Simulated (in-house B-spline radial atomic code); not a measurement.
Radial electron density of Lv3+, [Rn] 5f14 6d10 7s2 7p1. Computed with a radial B-spline atomic code at the basis-set limit: scalar-relativistic (X2C) RPBE, spin-polarised, spherical fractional occupations, Fermi nucleus of rms radius 6.12259 fm.

One-electron X2C: radii and densities carry no picture-change correction, so inner-shell <1/r> comes out high (for 1s by about 2 % at Z = 33, 5 % at 54, 10 % at 75, 30 % at 118) and <r> low.

Columns: r (bohr), 4πr²n(r) (electrons per bohr), bar.

```
0.000172     34.8 ######
0.000217    44.24 ########
0.000274    55.17 ##########
0.000345    67.57 ############
0.000434    81.65 ##############
0.000547    97.63 #################
0.000689    115.3 ####################
0.000867    134.4 ########################
 0.00109    154.4 ###########################
 0.00138    175.1 ###############################
 0.00173    193.7 ##################################
 0.00218    209.8 #####################################
 0.00275    220.7 #######################################
 0.00346    224.2 ########################################
 0.00436    218.6 #######################################
  0.0055      204 ####################################
 0.00692    183.6 ################################
 0.00872    163.8 #############################
   0.011    154.4 ###########################
  0.0138      164 #############################
  0.0174    193.6 ##################################
  0.0219    229.8 #########################################
  0.0276    248.7 ############################################
  0.0348    233.6 #########################################
  0.0439    200.5 ###################################
  0.0553    192.8 ##################################
  0.0696    225.1 ########################################
  0.0877    246.3 ############################################
    0.11    211.1 #####################################
   0.139    169.5 ##############################
   0.175    183.7 ################################
   0.221    187.4 #################################
   0.278    128.3 #######################
    0.35    83.19 ###############
   0.441    84.05 ###############
   0.555     74.8 #############
     0.7    49.37 #########
   0.881     32.5 ######
    1.11    22.78 ####
     1.4    14.39 ###
    1.76    7.717 #
    2.22    3.328 #
    2.79    1.139 
    3.52   0.2887 
    4.43  0.05198 
    5.58 0.005069 
    7.03 0.0002062 
    8.86 2.521e-06
```

On this grid the curve has 5 maxima, near 0.00346, 0.0276, 0.0877, 0.221, 0.441 bohr.

The 7p up radial function P(r) = rR(r), positive near the nucleus:

| r (bohr) | P |
| --- | --- |
| 0.000217 | 0.0008223 |
| 0.000345 | 0.001453 |
| 0.000547 | 0.002519 |
| 0.000867 | 0.004377 |
| 0.00138 | 0.007714 |
| 0.00218 | 0.01356 |
| 0.00346 | 0.02387 |
| 0.0055 | 0.04111 |
| 0.00872 | 0.06656 |
| 0.0138 | 0.09509 |
| 0.0219 | 0.1044 |
| 0.0348 | 0.04973 |
| 0.0553 | -0.07844 |
| 0.0877 | -0.1251 |
| 0.139 | 0.08194 |
| 0.221 | 0.1399 |
| 0.35 | -0.2195 |
| 0.555 | 0.002168 |
| 0.881 | 0.3797 |
| 1.4 | -0.2336 |
| 2.22 | -0.7513 |
| 3.52 | -0.4335 |
| 5.58 | -0.06964 |
| 8.86 | -0.001586 |

Cost: the run behind this needed 0.4 s (wall time) on one thread (processor not recorded).
